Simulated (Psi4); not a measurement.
C₆H₁₃BO₂, charge -1, doublet, at a GFN2-xTB geometry (a state made from the parent by changing its charge; the spin is typed, not shown lowest) (a gas-phase anion, which may not be bound at this level).

The Psi4 input:
```
memory 2 GB

molecule {
-1 2
  C    -1.77443156   -0.03191137    0.91494243
  C    -0.75124689   -0.12720494   -0.24514073
  C    -1.10616191   -1.36493490   -1.08690439
  O    -0.82499265    1.01632732   -1.01685730
  B     0.18583498    2.03053219   -0.44014834
  O     0.96214703    1.20889894    0.59016274
  C     0.71032703   -0.12882250    0.32503890
  C     0.89589233   -0.97174480    1.59721700
  C     1.70044373   -0.64955152   -0.74303435
  H    -2.75186738    0.20851246    0.49704539
  H    -1.47413877    0.77917351    1.57305794
  H    -1.84481081   -0.96412466    1.47529917
  H    -2.16538540   -1.33314379   -1.34204685
  H    -0.53766293   -1.36976965   -2.01263706
  H    -0.90548402   -2.28296741   -0.53323451
  H     0.91172842    2.44031569   -1.35570131
  H     0.36356144   -0.52470063    2.43214634
  H     1.95485054   -1.00741509    1.85289181
  H     0.53831834   -1.99069113    1.44346683
  H     1.52045255   -0.10826009   -1.66767722
  H     2.71640861   -0.43410250   -0.41136552
  H     1.59868284   -1.72227788   -0.90965996
}

set basis sto-3g
set reference uks
set scf_type pk
set puream true
set d_convergence 1e-8
set dft_radial_points 99
set dft_spherical_points 590

energy('wb97x')
print_variables()
```

Predict the nuclear repulsion energy from WB97X/STO-3G (Psi4).

498.9848 Eh

Predict the total energy from WB97X/STO-3G.

-406.4157 Eh

Give the <S^2> at the level WB97X/STO-3G.

0.752

Estimate the number of basis functions that WB97X/STO-3G returns for this input.

58

A gas-phase anion may not be bound at this level; its values then depend on the basis.

These values belong to the state on which the SCF converged, which isn't shown to be the lowest.

Roughly what does it cost on one core?

very roughly 50 core-seconds.
